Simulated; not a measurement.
Relaxation of BHN (intended: SMILES [B]=N; positions of B1 and N2 exchanged). Method: frozen-core CCSD(T)/def2-TZVP, unrestricted as run.

Input:
```yaml
crystal:
  periodic: [false, false, false]
  atoms:
    - { symbol: B, position_ang: [-0.0829, 0.0008, -0.0019] }
    - { symbol: N, position_ang: [1.1577, -0.0448, 0.0256] }
    - { symbol: H, position_ang: [-1.0748, 0.044, -0.0237] }
basis:
  gaussian: { orbitals: def2-TZVP }
correlation:
  method: ccsd_t
scf:
  omitted_lower_state_checks: [cluster_reference, increment]
magnetization:
  spin_polarized: true
  initial_magnetization: 1
relax:
  f_tol: 0.004
  max_steps: 150
  escape_saddle: false
```

Output:

```
[...]
perturbative tasks: 8160 of 16320
perturbative tasks: 8976 of 16320
perturbative tasks: 9792 of 16320
perturbative tasks: 10608 of 16320
perturbative tasks: 11424 of 16320
perturbative tasks: 12240 of 16320
perturbative tasks: 13056 of 16320
perturbative tasks: 13872 of 16320
perturbative tasks: 14688 of 16320
perturbative tasks: 15504 of 16320
perturbative correction -0.31679261 eV, -0.0116419136 hartree
the calculation of the forces begins
densities: 0.43 GiB planned
relax step   6: F+E_penalty+E_count = -2175.32071290 eV  Δ(F+E_penalty+E_count) = -3.670e-4 eV  max|allowed force component| = 4.180e-3 eV/Å  Δτ_max = 0.0036 Å  (74 SCF iters, accepted)
these checks for a lower state are left out or cut short: starts, cluster_reference, orbital_swaps, neighbouring_geometries, increment
integrals: 0.06 GiB planned
483 factors; integrals over basis functions are off by at most 4.3e-4 eV
mean field: 0.10 GiB planned
mean field -2167.71894712 eV, -79.6622019740 hartree, gradient 2.4e-6 eV, S^2 0.786866; 0 other end points of the search recorded, 0 dependent functions left out
2 core orbitals not correlated
reference -2167.71894712 eV, -79.6622019740 hartree; 5, 4 occupied and 61, 62 virtual orbitals, 483 factors
densities: 0.33 GiB planned
second order -6.66729378 eV of doubles, -0.00000000 eV of singles
coupled cluster: 0.24 GiB planned
cycle   1  -6.97509870 eV  change   -3.1e-1 eV  update   7.3e-2  0.10 s
cycle   2  -7.21220177 eV  change   -2.4e-1 eV  update   2.7e-2  0.08 s
cycle   3  -7.28386653 eV  change   -7.2e-2 eV  update   1.8e-2  0.08 s
cycle   4  -7.28084858 eV  change    3.0e-3 eV  update   7.7e-3  0.08 s
cycle   5  -7.28365108 eV  change   -2.8e-3 eV  update   3.7e-3  0.08 s
cycle   6  -7.28466951 eV  change   -1.0e-3 eV  update   1.4e-3  0.08 s
cycle   7  -7.28478137 eV  change   -1.1e-4 eV  update   4.4e-4  0.08 s
cycle   8  -7.28495531 eV  change   -1.7e-4 eV  update   1.8e-4  0.08 s
cycle   9  -7.28493815 eV  change    1.7e-5 eV  update   9.0e-5  0.08 s
cycle  10  -7.28494360 eV  change   -5.4e-6 eV  update   4.0e-5  0.08 s
cycle  11  -7.28496276 eV  change   -1.9e-5 eV  update   1.5e-5  0.08 s
cycle  12  -7.28496058 eV  change    2.2e-6 eV  update   6.1e-6  0.08 s
cycle  13  -7.28496445 eV  change   -3.9e-6 eV  update   2.0e-6  0.08 s
cycle  14  -7.28496322 eV  change    1.2e-6 eV  update   7.7e-7  0.08 s
cycle  15  -7.28496293 eV  change    2.9e-7 eV  update   2.6e-7  0.08 s
cycle  16  -7.28496298 eV  change   -4.6e-8 eV  update   1.1e-7  0.08 s
cycle  17  -7.28496301 eV  change   -3.0e-8 eV  update   7.3e-8  0.08 s
cycle  18  -7.28496302 eV  change   -1.3e-8 eV  update   5.8e-8  0.08 s
cycle  19  -7.28496303 eV  change   -1.5e-8 eV  update   5.1e-8  0.08 s
cycle  20  -7.28496304 eV  change   -8.1e-9 eV  update   4.7e-8  0.08 s
coupled cluster: 0.29 GiB planned
cycle   1  -7.28496283 eV  update   9.3e-8  0.09 s
cycle   2  -7.28496282 eV  change    1.7e-8 eV  update   4.1e-8  0.09 s
cycle   3  -7.28496280 eV  change    1.5e-8 eV  update   3.3e-8  0.09 s
cycle   4  -7.28496280 eV  change   1.9e-10 eV  update   3.0e-8  0.09 s
cycle   5  -7.28496280 eV  change    7.4e-9 eV  update   2.3e-8  0.09 s
cycle   6  -7.28496280 eV  change   -3.2e-9 eV  update   1.1e-8  0.09 s
cycle   7  -7.28496280 eV  change   -1.0e-9 eV  update   4.5e-9  0.09 s
cycle   8  -7.28496280 eV  change   -2.3e-9 eV  update   2.0e-9  0.09 s
cycle   9  -7.28496280 eV  change  -9.4e-10 eV  update  7.9e-10  0.09 s
perturbative tasks: 0 of 16320
perturbative tasks: 816 of 16320
perturbative tasks: 1632 of 16320
perturbative tasks: 2448 of 16320
perturbative tasks: 3264 of 16320
perturbative tasks: 4080 of 16320
perturbative tasks: 4896 of 16320
perturbative tasks: 5712 of 16320
perturbative tasks: 6528 of 16320
perturbative tasks: 7344 of 16320
perturbative tasks: 8160 of 16320
perturbative tasks: 8976 of 16320
perturbative tasks: 9792 of 16320
perturbative tasks: 10608 of 16320
perturbative tasks: 11424 of 16320
perturbative tasks: 12240 of 16320
perturbative tasks: 13056 of 16320
perturbative tasks: 13872 of 16320
perturbative tasks: 14688 of 16320
perturbative tasks: 15504 of 16320
perturbative correction -0.31680531 eV, -0.0116423803 hartree
the calculation of the forces begins
densities: 0.43 GiB planned
relax step   7: F+E_penalty+E_count = -2175.32071523 eV  Δ(F+E_penalty+E_count) = -2.326e-6 eV  max|allowed force component| = 1.191e-4 eV/Å  Δτ_max = 0.0007 Å  (68 SCF iters, accepted)
these checks for a lower state are left out or cut short: cluster_reference, increment
integrals: 0.06 GiB planned
483 factors; integrals over basis functions are off by at most 4.3e-4 eV
mean field: 0.10 GiB planned
mean field evaluation 192: about -2166.4813 eV, gradient 1.3e-3 eV
mean field evaluation 224: about -2167.7189 eV, gradient 1.4e-6 eV
mean field evaluation 256: about -2167.7189 eV, gradient 3.7e-5 eV
mean field -2167.71894712 eV, -79.6622019740 hartree, gradient 2.4e-6 eV, S^2 0.786866; 11 other end points of the search recorded, 0 dependent functions left out
2 core orbitals not correlated
reference -2167.71894712 eV, -79.6622019740 hartree; 5, 4 occupied and 61, 62 virtual orbitals, 483 factors
densities: 0.33 GiB planned
second order -6.66729378 eV of doubles, -0.00000000 eV of singles
coupled cluster: 0.24 GiB planned
cycle   1  -6.97509870 eV  change   -3.1e-1 eV  update   7.3e-2  0.09 s
cycle   2  -7.21220177 eV  change   -2.4e-1 eV  update   2.7e-2  0.08 s
cycle   3  -7.28386653 eV  change   -7.2e-2 eV  update   1.8e-2  0.08 s
cycle   4  -7.28084858 eV  change    3.0e-3 eV  update   7.7e-3  0.08 s
cycle   5  -7.28365108 eV  change   -2.8e-3 eV  update   3.7e-3  0.08 s
cycle   6  -7.28466951 eV  change   -1.0e-3 eV  update   1.4e-3  0.08 s
cycle   7  -7.28478137 eV  change   -1.1e-4 eV  update   4.4e-4  0.08 s
cycle   8  -7.28495531 eV  change   -1.7e-4 eV  update   1.8e-4  0.08 s
cycle   9  -7.28493815 eV  change    1.7e-5 eV  update   9.0e-5  0.08 s
cycle  10  -7.28494357 eV  change   -5.4e-6 eV  update   4.0e-5  0.08 s
cycle  11  -7.28496279 eV  change   -1.9e-5 eV  update   1.5e-5  0.08 s
cycle  12  -7.28496055 eV  change    2.2e-6 eV  update   6.1e-6  0.09 s
cycle  13  -7.28496447 eV  change   -3.9e-6 eV  update   2.0e-6  0.09 s
cycle  14  -7.28496318 eV  change    1.3e-6 eV  update   7.8e-7  0.09 s
cycle  15  -7.28496289 eV  change    2.9e-7 eV  update   2.6e-7  0.09 s
cycle  16  -7.28496299 eV  change   -9.7e-8 eV  update   1.1e-7  0.09 s
cycle  17  -7.28496300 eV  change   -1.1e-8 eV  update   7.3e-8  0.09 s
cycle  18  -7.28496300 eV  change   -3.4e-9 eV  update   5.8e-8  0.08 s
cycle  19  -7.28496305 eV  change   -4.6e-8 eV  update   5.2e-8  0.09 s
cycle  20  -7.28496306 eV  change   -8.6e-9 eV  update   4.8e-8  0.08 s
coupled cluster: 0.29 GiB planned
cycle   1  -7.28496284 eV  update   9.2e-8  0.10 s
cycle   2  -7.28496282 eV  change    2.0e-8 eV  update   4.1e-8  0.10 s
cycle   3  -7.28496280 eV  change    1.6e-8 eV  update   3.3e-8  0.09 s
cycle   4  -7.28496280 eV  change    2.3e-9 eV  update   3.0e-8  0.10 s
cycle   5  -7.28496279 eV  change    8.0e-9 eV  update   2.3e-8  0.10 s
cycle   6  -7.28496280 eV  change   -4.5e-9 eV  update   1.1e-8  0.10 s
cycle   7  -7.28496280 eV  change   -1.9e-9 eV  update   4.5e-9  0.10 s
cycle   8  -7.28496280 eV  change   -2.5e-9 eV  update   2.1e-9  0.10 s
cycle   9  -7.28496280 eV  change  -7.8e-10 eV  update  7.8e-10  0.09 s
perturbative tasks: 0 of 16320
perturbative tasks: 816 of 16320
perturbative tasks: 1632 of 16320
perturbative tasks: 2448 of 16320
perturbative tasks: 3264 of 16320
perturbative tasks: 4080 of 16320
perturbative tasks: 4896 of 16320
perturbative tasks: 5712 of 16320
perturbative tasks: 6528 of 16320
perturbative tasks: 7344 of 16320
perturbative tasks: 8160 of 16320
perturbative tasks: 8976 of 16320
perturbative tasks: 9792 of 16320
perturbative tasks: 10608 of 16320
perturbative tasks: 11424 of 16320
perturbative tasks: 12240 of 16320
perturbative tasks: 13056 of 16320
perturbative tasks: 13872 of 16320
perturbative tasks: 14688 of 16320
perturbative tasks: 15504 of 16320
perturbative correction -0.31680531 eV, -0.0116423803 hartree
the calculation of the forces begins
densities: 0.43 GiB planned
Total energy: -2175.32071523 eV, -79.9415617994 hartree
Atom 0 at    -0.047602     0.001883    -0.001051 Å, force     0.000111     0.000049     0.000004 eV/Å
Atom 1 at     1.268680    -0.050435     0.028017 Å, force    -0.000119    -0.000021    -0.000003 eV/Å
Atom 2 at    -1.221077     0.048552    -0.026965 Å, force     0.000008    -0.000029    -0.000001 eV/Å
Dipole moment:    -0.565494     0.022474    -0.012488 e Å
Checks for a lower state left out: cluster_reference, increment
```

Vibrations at the relaxed geometry, end of the output:

```
perturbative tasks: 4896 of 16320
perturbative tasks: 5712 of 16320
perturbative tasks: 6528 of 16320
perturbative tasks: 7344 of 16320
perturbative tasks: 8160 of 16320
perturbative tasks: 8976 of 16320
perturbative tasks: 9792 of 16320
perturbative tasks: 10608 of 16320
perturbative tasks: 11424 of 16320
perturbative tasks: 12240 of 16320
perturbative tasks: 13056 of 16320
perturbative tasks: 13872 of 16320
perturbative tasks: 14688 of 16320
perturbative tasks: 15504 of 16320
perturbative correction -0.31690003 eV, -0.0116458614 hartree
the calculation of the forces begins
densities: 0.43 GiB planned
Total energy: -2175.32071519 eV, -79.9415617978 hartree
Atom 0 at    -0.047602     0.001883    -0.001051 Å, force     0.000110     0.000049     0.000004 eV/Å
Atom 1 at     1.268680    -0.050435     0.028017 Å, force    -0.000119    -0.000021    -0.000003 eV/Å
Atom 2 at    -1.221077     0.048552    -0.026965 Å, force     0.000009    -0.000029    -0.000001 eV/Å
Dipole moment:    -0.565494     0.022474    -0.012488 e Å
Vibrations: 636.09 687.29 1580.44 2857.21 cm⁻¹, zero-point energy 0.357138 eV
Checks for a lower state left out: cluster_reference, increment
```

Outcome: it keeps the bonding that the shown geometry already has, which is not the intended one; minimum. This linear structure has bending modes that are not degenerate, as happens for one component of a Π or Δ state; one real determinant describes such a state only in part. The multiplicity was held at 2; other spin states were not compared, and one may lie lower. Another start of this set ends 18.2 kcal/mol lower at this level (the intended structure, SMILES [B]=N; C∞v). <S²> of the reference = 0.79. Bonds are judged by distance (1.2 times the sum of covalent radii, 1.32 for bridging hydrogen, 1.5 where pieces are held stiffly; atoms across a flat four-ring of two O, N, S or halogen bridges, and doubly bridged s-block atoms, are not joined).
